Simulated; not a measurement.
Program: an electronic-structure code.

Input file:

```yaml
crystal:
  lattice:
    - [0.0, 5.43, 5.43]
    - [5.43, 0.0, 5.43]
    - [5.43, 5.43, 0.0]
  atoms:
    - { symbol: Si, position: [-0.00235837, 0.0025443, -0.00246954] }
    - { symbol: Si, position: [0.12686368, 0.11951956, 0.12677927] }
    - { symbol: Si, position: [-0.00237544, 0.00254268, 0.50224119] }
    - { symbol: Si, position: [0.12459521, 0.12465955, 0.62535794] }
    - { symbol: Si, position: [-0.0014677, 0.50372976, -0.00095345] }
    - { symbol: Si, position: [0.12829175, 0.62797757, 0.12827539] }
    - { symbol: Si, position: [-0.00198929, 0.49665862, 0.50264617] }
    - { symbol: Si, position: [0.12823129, 0.62786898, 0.61567501] }
    - { symbol: Si, position: [0.50230299, 0.00254152, -0.00246132] }
    - { symbol: Si, position: [0.62543843, 0.12477614, 0.12435583] }
    - { symbol: Si, position: [0.5005163, -0.00127793, 0.50031045] }
    - { symbol: Si, position: [0.62541102, 0.12469603, 0.62537291] }
    - { symbol: Si, position: [0.50264375, 0.49674972, -0.00201635] }
    - { symbol: Si, position: [0.61536061, 0.62802439, 0.12830262] }
    - { symbol: Si, position: [0.50268522, 0.49668598, 0.50262605] }
    - { symbol: Si, position: [0.62581819, 0.62250588, 0.62584733] }
    - { symbol: B, position: [0.24607728, 0.76001064, 0.24741999] }
magnetization:
  spin_polarized: true
basis:
  ecutwfc: 500.0
kpoints:
  mp_grid: { grid: [2, 2, 2] }
hamiltonian:
  xc: r2scan
  dispersion: d3bj
  pseudopotentials: { kind: paw, paw: { folder: soft_1 } }
scf:
  occupations: { method: gaussian, width: 0.05 }
  lower_state_search: "off"
  max_iter: 95
neb:
  images: 3
  f_tol: 0.05
  max_iterations: 8
  order_check: false
  final_atoms:
    - { symbol: Si, position: [-0.00235837, 0.0025443, -0.00246954] }
    - { symbol: Si, position: [0.12686368, 0.11951956, 0.12677927] }
    - { symbol: Si, position: [-0.00237544, 0.00254268, 0.50224119] }
    - { symbol: Si, position: [0.12459521, 0.12465955, 0.62535794] }
    - { symbol: Si, position: [-0.0014677, 0.50372976, -0.00095345] }
    - { symbol: Si, position: [0.12829175, 0.62797757, 0.12827539] }
    - { symbol: Si, position: [-0.00198929, 0.49665862, 0.50264617] }
    - { symbol: Si, position: [0.12823129, 0.62786898, 0.61567501] }
    - { symbol: Si, position: [0.50230299, 0.00254152, -0.00246132] }
    - { symbol: Si, position: [0.62543843, 0.12477614, 0.12435583] }
    - { symbol: Si, position: [0.5005163, -0.00127793, 0.50031045] }
    - { symbol: Si, position: [0.62541102, 0.12469603, 0.62537291] }
    - { symbol: Si, position: [0.50264375, 0.49674972, -0.00201635] }
    - { symbol: Si, position: [0.61536061, 0.62802439, 0.12830262] }
    - { symbol: Si, position: [0.50268522, 0.49668598, 0.50262605] }
    - { symbol: Si, position: [0.62581819, 0.62250588, 0.62584733] }
    - { symbol: B, position: [0.24607728, 0.76001064, 0.24741999] }
```

Launched with:

```bash
$ dft run input.yaml --threads 4 --pin off --max-ram 10240MiB --backend cpu --events-out ev --progress --plain --runs-dir out
```

**Question.** Does this input run?

**Answer.** The input was rejected before any iteration.

```
Error: invalid value for `neb.final_atoms`: is identical to crystal.atoms — the two endpoints must differ for a path to exist
```

Time and hardware: the r2SCAN-D3(BJ) path search behind this (17 atoms in its input) lasted 0.03 s of wall time on 4 threads of Arm Neoverse V1. The host was shared, so the time is rough. The program was a development build.
